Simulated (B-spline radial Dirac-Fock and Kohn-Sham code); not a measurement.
**Sg¹⁰¹⁺: scattering cross sections and density moments**

System: Sg¹⁰¹⁺, 1s2 2s2 2p1 (predicted ground configuration).

The run's input, task.json:

```json
{"items": [{
  "Z": 106,
  "q": 101,
  "cfg": [[1, 0, 2], [2, 0, 2], [2, 1, 1]],
  "A": 269,
  "rrms": 5.9666,
  "do": ["scatter"],
  "s": [0.0, 0.09, 0.11, 0.12, 0.15, 0.17, 0.2, 0.24, 0.28, 0.33, 0.39, 0.46, 0.55, 0.64, 0.76, 0.89, 1.05, 1.24, 1.47, 1.73, 2.04, 2.4, 2.84],
  "pz": [0, 0.1, 0.15, 0.21, 0.31, 0.44, 0.64, 0.93, 1.4, 2.0, 2.9, 4.1, 6.0, 8.7, 13.0, 18.0, 27.0, 39.0, 56.0, 82.0, 120.0],
  "hv_scatter": [1000, 5000, 8047.8, 20000, 50000, 100000, 200000, 1000000]
}]}
```

Launch: `python xray_run.py task.json out`

Calculated with a radial atomic solver, using Dirac-Fock orbitals of the configuration average with a finite nucleus.

| Quantity | Value |
| --- | --- |
| Sum of ⟨r⟩ | 0.1502 bohr |
| Sum of ⟨r²⟩ | 0.007118 bohr² |
| Sum of ⟨1/r⟩ | 447.67 per bohr |
| Langevin diamagnetic susceptibility | -0.00564 × 10⁻⁶ cm³/mol |
| Lamb shielding (α²/3)Σ⟨1/r⟩ | 7946 ppm |

Coherent scattering is the Thomson cross section weighted by f₀², without anomalous dispersion; incoherent scattering is Klein-Nishina weighted by S. The Lamb formula is the non-relativistic shielding expression. Electron correlation is left out. A dash stands where the photon energy is too low for the impulse approximation behind that column.

| hν (keV) | coherent (b) | incoherent (b) | incoherent per electron (b) |
| --- | --- | --- | --- |
| 1 | 16.63 | – | – |
| 5 | 16.60 | – | – |
| 8.0478 | 16.56 | – | – |
| 20 | 16.19 | – | – |
| 50 | 14.20 | – | – |
| 100 | 9.912 | – | – |
| 200 | 4.972 | – | – |
| 1000 | 0.5251 | 0.9205 | 0.184 |
